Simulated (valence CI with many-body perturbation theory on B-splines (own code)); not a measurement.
Results of a calculation; reference values are marked as such.
**Th19+: magnetic and hyperfine properties of the levels**

Method: valence CI with perturbative core correlation (CI+MBPT): three valence electrons over a frozen Dirac-Fock core [Xe] 4f14, radial functions for each j: 9 s, 9 p, 10 d, 8 f, 5 g, 3 h, 1 i, with the one-electron correlation potential Σ1 (screened to all orders), the two-electron term Σ2, the three-electron term Σ3, Breit, model QED; selected single and double excitations, second order for the rest (own B-spline code, finite nucleus).

No measured levels were compared; by estimate terms of the open shell hold to 2 to 4 % of their energy, and close levels can change places. Only levels of the ground parity were solved; by the run's estimate the other parity begins above the list, which can be wrong where configurations are misplaced.

A/g_I is the dipole constant over the nuclear g factor μ/I (μ in nuclear magnetons, uniformly magnetised nucleus), B/Q the quadrupole constant per barn. Both hold the static response of the core; the bare values leave it out. Large factors of s and p1/2 electrons are usually good to 5 to 10 %; those of open d and f shells near neutrality can be off by tens of per cent, and small factors of p3/2, d and f electrons come from cancelling terms and can be off by a factor of two or in sign, in half-filled shells by more. B is blank for J = 1/2, where it vanishes, and for nearly pure S terms. Energies count from the lowest level.

Levels are named by their leading jj configuration (3d3/2^4 stands for four electrons in 3d with j = 3/2), which in mixed levels can hold well under half, so a name can repeat and another be missing. Letters in brackets count levels of one name in rising energy.

```csv
Level,E (eV),g,A/g_I (MHz),A/g_I bare,B/Q (MHz/b),B/Q bare
(5d3/2^3) J=3/2,0.000,0.677,11600,10400,-7110,-6470
(5d3/2^2 5d5/2) J=5/2 [a],7.038,1.053,5500,5810,-3940,-3640
(5d3/2^2 5d5/2) J=3/2,8.328,1.219,3500,4600,-1770,-1600
(5d3/2^2 5d5/2) J=7/2,9.038,1.065,5780,6230,2050,1730
(5d3/2^2 5d5/2) J=9/2,9.275,1.057,6090,6530,7570,6620
(5d3/2^2 5d5/2) J=1/2,9.345,1.878,-8450,-4970,,
(5d3/2^2 5d5/2) J=5/2 [b],13.444,1.327,1840,3380,10900,9730
(5d3/2 5d5/2^2) J=7/2 [a],16.056,1.098,4400,4830,-335,-317
(5d3/2 5d5/2^2) J=9/2,16.911,1.141,4230,4920,2180,1820
(5d3/2 5d5/2^2) J=3/2 [a],17.823,1.138,4730,5480,-7330,-6580
(5d3/2 5d5/2^2) J=1/2,18.366,1.455,-3560,-2070,,
(5d3/2 5d5/2^2) J=11/2,18.904,1.089,5100,5590,15600,14100
(5d3/2 5d5/2^2) J=5/2 [a],18.910,1.229,1180,1940,10200,9190
(5d3/2 5d5/2^2) J=5/2 [b],20.257,1.108,5290,5930,-3540,-3200
(5d3/2 5d5/2^2) J=7/2 [b],20.629,1.102,5150,5730,3400,3140
(5d3/2 5d5/2^2) J=3/2 [b],24.094,0.969,8370,8590,8490,7650
(5d5/2^3) J=9/2,25.799,1.151,3420,4030,1660,1530
(5d5/2^3) J=3/2,28.644,1.056,4760,4960,2150,1960
(5d5/2^3) J=5/2,30.698,1.163,3350,4040,1620,1490
```

Problem. Take the isotope of mass number 229, with I = 5/2, μ = 0.46 μN and Q = 3.11 b. What is the hyperfine structure of (5d3/2^2 5d5/2) J=9/2?

Solution. From the table A = 1120 MHz, B = 23600 MHz. Shifts from the centre of gravity in MHz: F = 2: -4580, F = 3: -8300, F = 4: -10500, F = 5: -8840, F = 6: -353, F = 7: 18500.

Cost: the calculation behind this needed 91 s of wall time on one thread of Arm Neoverse V1. The host was shared with other jobs, which can slow a run.
